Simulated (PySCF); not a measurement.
How methods differ on the ionisation energy of Rf⁸⁹⁺

Rf⁸⁹⁺ [Ne] 3s2 3p3 (4S) → Rf⁹⁰⁺ [Ne] 3s2 3p2 (3P), as a difference of total energies. Calculation: PySCF 2.14, in an uncontracted even-tempered set (16 s from 36 bohr⁻², ratio 2.5; 13 p from 47 bohr⁻², ratio 2.5; 4 d from 180 bohr⁻², ratio 2.7; 4 f from 260 bohr⁻², ratio 2.7); scalar relativity by spin-free X2C-1e. Correlated levels: outer shells: 1s2 frozen; virtual orbitals above 40 to 60 times the deepest correlated orbital energy dropped. The calculations carry no spin-orbit coupling.

```csv
method,ionisation energy (eV)
UHF,14165.8
MP2 (outer shells),14166.7
SCS-MP2 (outer shells),14166.4
CCSD (outer shells),14166.7
CCSD(T) (outer shells),14166.7
```

Spin-orbit coupling is strong in these open shells (close to jj coupling). The scalar numbers leave it out and a first-order estimate fails, so it can dominate the gap to the real levels.

The ground level that NIST lists for one species does not belong to the high-spin term computed here, so part of any gap is the choice of state.

Breit and QED terms and the two-electron picture change are absent.

For comparison: 13600 ± 300 eV (theoretical estimate listed by NIST; NIST Atomic Spectra Database, ionization energies).
